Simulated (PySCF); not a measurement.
NICS in isomers of C9H9N3.

Definitions: NICS(0) = −σiso at the ring centroid; NICS(1) = −σiso and NICS(1)zz = −σzz at ±1 Å along the ring normal z. Level: GIAO PBE0/pcSseg-1 (PySCF, non-relativistic, gas phase) on the GFN2-xTB geometries, one conformer each. Atom numbers follow the mapped SMILES.

Problem. Order these rings by mean NICS(1)zz, lowest (most negative) first (ppm).
A. ring C2–C3–N4–N5–N12 in `[CH3:1][c:2]1[cH:3][n:4][n:5](-[c:6]2[cH:7][cH:8][cH:9][cH:10][cH:11]2)[n:12]1`
B. ring N7–N8–N9–C10–C11 in `[cH:1]1[cH:2][c:3]([CH:4]2[CH2:5][CH2:6]2)[n:7]2[n:8][n:9][cH:10][c:11]2[cH:12]1`
C. ring C2–C3–C4–C5–C6–C7 in `[CH3:1][c:2]1[cH:3][cH:4][cH:5][cH:6][c:7]1-[n:8]1[cH:9][cH:10][n:11][n:12]1`
D. ring N6–C7–C8–N9–N10 in `[CH3:1][c:2]1[cH:3][cH:4][c:5](-[n:6]2[cH:7][cH:8][n:9][n:10]2)[cH:11][cH:12]1`
E. ring C2–C3–C4–C5–C11–C12 in `[CH3:1][c:2]1[cH:3][cH:4][c:5](-[n:6]2[n:7][cH:8][cH:9][n:10]2)[cH:11][cH:12]1`
F. ring C3–C4–C6–C7–C8–N12 in `[CH2:1]=[CH:2][c:3]1[c:4]([CH3:5])[cH:6][cH:7][c:8]2[cH:9][n:10][n:11][n:12]12`

Solution. B (-39.9), D (-29.8), A (-27.9), C (-26.8), E (-25.0), F (-20.2).

```json
{"SMILES": "c1cc(C2CC2)n2nncc2c1", "ring": "5-membered ring with 3 N; formal bonds all aromatic", "NICS(0)": "-15.1", "NICS(1)": "-15.4", "NICS(1)zz": "-39.9", "HOMA": "0.93", "rms pucker (Å)": "0.00", "ring atoms with four or more neighbours": "0"}
{"SMILES": "Cc1ccc(-n2ccnn2)cc1", "ring": "5-membered ring with 3 N; formal bonds all aromatic", "NICS(0)": "-10.8", "NICS(1)": "-12.0", "NICS(1)zz": "-29.8", "HOMA": "0.92", "rms pucker (Å)": "0.00", "ring atoms with four or more neighbours": "0"}
{"SMILES": "Cc1cnn(-c2ccccc2)n1", "ring": "5-membered ring with 3 N; formal bonds all aromatic", "NICS(0)": "-10.4", "NICS(1)": "-11.7", "NICS(1)zz": "-27.9", "HOMA": "0.97", "rms pucker (Å)": "0.00", "ring atoms with four or more neighbours": "0"}
{"SMILES": "Cc1ccccc1-n1ccnn1", "ring": "6-membered carbocycle; formal bonds all aromatic", "NICS(0)": "-8.6", "NICS(1)": "-10.7", "NICS(1)zz": "-26.8", "HOMA": "0.99", "rms pucker (Å)": "0.00", "ring atoms with four or more neighbours": "0"}
{"SMILES": "Cc1ccc(-n2nccn2)cc1", "ring": "6-membered carbocycle; formal bonds all aromatic", "NICS(0)": "-8.2", "NICS(1)": "-10.4", "NICS(1)zz": "-25.0", "HOMA": "0.99", "rms pucker (Å)": "0.00", "ring atoms with four or more neighbours": "0"}
{"SMILES": "C=Cc1c(C)ccc2cnnn12", "ring": "6-membered ring with N; formal bonds all aromatic", "NICS(0)": "-6.9", "NICS(1)": "-8.8", "NICS(1)zz": "-20.2", "HOMA": "0.87", "rms pucker (Å)": "0.01", "ring atoms with four or more neighbours": "0"}
```

NICS(0) gives the same order. The isotropic NICS(1) gives the same order. Over the 6 rings with a HOMA value its correlation coefficient with NICS(1)zz is -0.08. HOMA uses Krygowski's 1993 parameters. NICS(1) and NICS(1)zz are means over the two faces.

Time and hardware: 6 timed runs behind this (PBE0/pcSseg-1 NMR shielding; inputs of 21 atoms) took 48 s to 5.7 min of wall time each (median 1.7 min), on one thread of various Arm Neoverse and Intel Xeon processors (where recorded). Some hosts were shared, so the times are rough.
